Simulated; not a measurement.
Reactions of `B[SiH2]CS`.

Computed with an electronic-structure code on PBE0-D4/def2-TZVP structures; ΔE is electronic, products minus reactants. CBS: MP2 limit from def2 TZ/QZ plus the TZ coupled-cluster correction, frozen cores. This one scheme is used for every species, atoms too. DFT in def2-TZVPP. B3LYP here is the variant with VWN-RPA as its local correlation; programs differ in this. Open shells (•) are unrestricted, without spin–orbit coupling. Spin–orbit coupling would lower the free atoms: a little for B, C, S, Si. Bonds to Zn are less sure, by a few kJ/mol each and by 10 to 20 or more in all where they break to atoms, as the def2 sets lack core-valence functions. Scalar relativity is left out up to krypton. One conformer a species, not always the lowest. Close contacts that the SMILES don't draw, and that count in the energies: Cl···B 2.22 Å in `B[SiH2]CCl`; Cl···B 2.28 Å in `B[SiH2][SiH2]Cl`; Cl···B 2.25 Å in `B[SiH2][SiH](C)Cl`.

```csv
reaction,MP2/CBS(def2) (kJ/mol),B3LYP-D4 (kJ/mol),CCSD(T)/CBS(def2) (kJ/mol)
`B[SiH2]CS` + HCl → `B[SiH2]CCl` + H₂S,11,13,13
`B[SiH2]CS` + `C[SiH2]CF` → `B[SiH](C)CF` + `[SiH3]CS`,-1,-2,-1
`B[SiH2]CS` + `[SiH3]Cl` → `B[SiH2][SiH2]Cl` + CH₃SH,-7,-11,-8
`B[SiH2]CS` + `N[SiH](F)F` → `BN[SiH](F)F` + `[SiH3]CS`,-166,-163,-160
`B[SiH2]CS` + `C[SiH2]Cl` → `B[SiH2][SiH](C)Cl` + CH₃SH,-9,-11,-8
`B[SiH2]CS` → B• + C• + 7 H• + S• + Si•,3548,3550,3540
`B[SiH2]CS` + NH₃ → `B[SiH2]CN` + H₂S,45,34,39
`B[SiH2]CS` + CH₃OH → `CO[SiH2]CS` + BH₃,-127,-120,-118
`B[SiH2]CS` + `C[NH][ZnH]` → `B[N](C)[ZnH]` + `[SiH3]CS`,-196,-191,-190
`B[SiH2]CS` + H₂O → `O[SiH2]CS` + BH₃,-124,-119,-115
```

Largest T1 diagnostic: 0.016, for `B[N](C)[ZnH]`.

Wall-clock times of runs on species here (2 to 13 atoms): PBE0-D4/def2-TZVPP single point (23 runs), 0.2 to 6 s each; PBE0-D4/def2-TZVP vibrational analysis (21 runs), 0.8 s to 3.8 min each. They ran on 2 to 4 threads of various AMD EPYC, Arm Neoverse and Intel Xeon processors (where recorded). Some hosts were shared, and the program was a development build.
